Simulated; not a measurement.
All-electron atom: the mendelevium ion Md76+ in [Ar] 3d6 7p1 (not the ground configuration).

All-electron calculation, scalar-relativistic Kohn-Sham, BLYP, spin-polarised, spherical densities, finite nucleus; open shells are filled with parallel spins first (spin-orbit coupling, left out, can overturn this in heavy ions); Fermi nuclear charge, rms radius 5.89 fm (estimated from 0.836 A^(1/3) + 0.57 fm). Program: a radial shooting solver on a logarithmic mesh with Libxc functionals.

Energy parts (Ry):
| part | energy |
|---|---|
| total | -58059.0215 |
| kinetic | 73908.2554 |
| electron-nucleus | -137950.1757 |
| Hartree | 6638.5476 |
| exchange-correlation | -655.6489 |

Orbitals (lengths in bohr, moments of r in powers of bohr; <r^-3> diverges for s and p1/2):
\begin{tabular}{lrrrrrr}
orbital & occ. & eigenvalue (Ry) & <r> & <r^2> & <r^-3> & <1/r> \\ \hline
1s up & 1 & -11197.92 & 0.01180 & 0.0001987 & - & 146.8 \\
1s down & 1 & -11197.87 & 0.01180 & 0.0001987 & - & 146.8 \\
2s up & 1 & -2526.809 & 0.04932 & 0.002907 & - & 34.79 \\
2s down & 1 & -2525.012 & 0.04930 & 0.002904 & - & 34.82 \\
2p up & 3 & -2110.267 & 0.04725 & 0.002741 & 72130 & 27.38 \\
2p down & 3 & -2108.628 & 0.04722 & 0.002737 & 72250 & 27.40 \\
3s up & 1 & -946.7787 & 0.1240 & 0.01762 & - & 13.16 \\
3s down & 1 & -944.2940 & 0.1242 & 0.01765 & - & 13.14 \\
3p up & 3 & -830.2865 & 0.1287 & 0.01920 & 19890 & 11.12 \\
3p down & 3 & -827.9365 & 0.1289 & 0.01925 & 19810 & 11.10 \\
3d up & 5 & -752.5287 & 0.1163 & 0.01565 & 2043 & 10.19 \\
3d down & 1 & -749.6218 & 0.1165 & 0.01571 & 2039 & 10.18 \\
7p up & 1 & -132.6824 & 0.8542 & 0.8162 & 1290 & 1.751 \\
\end{tabular}

The highest occupied level is 7p up at -1805.2 eV. Summed over all electrons, <r^2> = 1.083 bohr^2, which gives a Langevin (diamagnetic) susceptibility term of -0.858 x 10^-6 cm^3/mol. The density falls to 0.001 e/bohr^3 at r = 1.51 bohr. The electron density at the nucleus is 1.484e+07 e/bohr^3 (large components only). The spin density at the nucleus is -556 e/bohr^3 (1s -97, 2s -1343, 3s 883). Spin moment in Bohr magnetons: 5.

Cost: the calculation behind this took 0.23 s on one thread (processor not recorded).
